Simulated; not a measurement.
At+, 84 electrons, occupied as [Xe] 4f14 5d10 6s1 6p4 5f1 (not the ground configuration). All-electron calculation, scalar-relativistic Kohn-Sham, LDA (Slater exchange, Perdew-Zunger correlation), spin-polarised, spherical densities, point nucleus; open shells are filled with parallel spins first (spin-orbit coupling, left out, can overturn this in heavy ions). Program: a radial shooting solver on a logarithmic mesh with Libxc functionals.

Normalised radial functions P(r) = r R(r), r in bohr:

```
   r/bohr * 5d down, o 6p down, + 7s up (the largest magnitude, 1.08, reaches the edge; | marks zero, & curves that meet)
 0.003727                             &+
  0.00612                             *&
  0.01013                             *&
  0.01677                             +*o
  0.02754                            +| *o
  0.04558                            +| o  *
  0.07545                            o+        *
   0.1239                         o   | +     *
   0.2051                        *   +|o
   0.3395               *           + |     o
   0.5575                       o     |   +   *
   0.9229                        o    +                          *
    1.528                      +      |             o  *
    2.509                             |  *+            o
    4.153                             *     o       +
    6.874                             &      +
    11.29                             &+
    18.69                             &
```

5d down: eigenvalue -54.480 eV, 2 radial nodes at r = 0.174, 0.490 bohr, <r> = 1.11 bohr, 90 % of the charge inside 1.65 bohr. 6p down: eigenvalue -17.803 eV, 4 radial nodes at r = 0.0661, 0.189, 0.444, 1.06 bohr, <r> = 2.37 bohr, 90 % of the charge inside 3.46 bohr. 7s up (empty): eigenvalue -7.937 eV, 6 radial nodes at r = 0.0176, 0.0714, 0.184, 0.408, 0.904, 2.21 bohr, <r> = 4.59 bohr, 90 % of the charge inside 6.59 bohr.

The calculation behind this took 0.4 s (wall time) on one thread (processor not recorded).
